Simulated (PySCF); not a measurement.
**How methods differ on the ionisation energy of Sg⁸⁸⁺**

Sg⁸⁸⁺ [Ar] (1S) → Sg⁸⁹⁺ [Ne] 3s2 3p5 (2P), as a difference of total energies. All numbers are calculated (PySCF 2.14, the spin-free X2C one-electron Hamiltonian (Gaussian nucleus), in an uncontracted even-tempered set (16 s from 36 bohr⁻², ratio 2.5; 13 p from 46 bohr⁻², ratio 2.5; 4 d from 180 bohr⁻², ratio 2.7; 4 f from 270 bohr⁻², ratio 2.7)). Correlated levels: outer shells: 1s2 frozen; virtual orbitals above 40 to 60 times the deepest correlated orbital energy dropped. The calculations carry no spin-orbit coupling.

| method | ionisation energy (eV) |
| --- | --- |
| UHF | 14205.1 |
| LDA | 14203.3 |
| PBE | 14205.5 |
| B97-3 | 14205.8 |
| BLYP | 14205.9 |
| MP2 (outer shells) | 14206.6 |
| SCS-MP2 (outer shells) | 14206.4 |

Task: Estimate what r2SCAN gives.

Result: 14208.3 eV, closest to MP2 (outer shells) among the rows shown.

Task: Estimate what PBE0 gives.

Result: 14206.0 eV, closest to BLYP among the rows shown.

A first-order spin-orbit estimate (lowest level to lowest level, LS coupling) adds -600.6 eV.

Breit and QED terms and the two-electron picture change are absent.

For comparison: 13600 ± 300 eV (theoretical estimate listed by NIST; NIST Atomic Spectra Database, ionization energies).
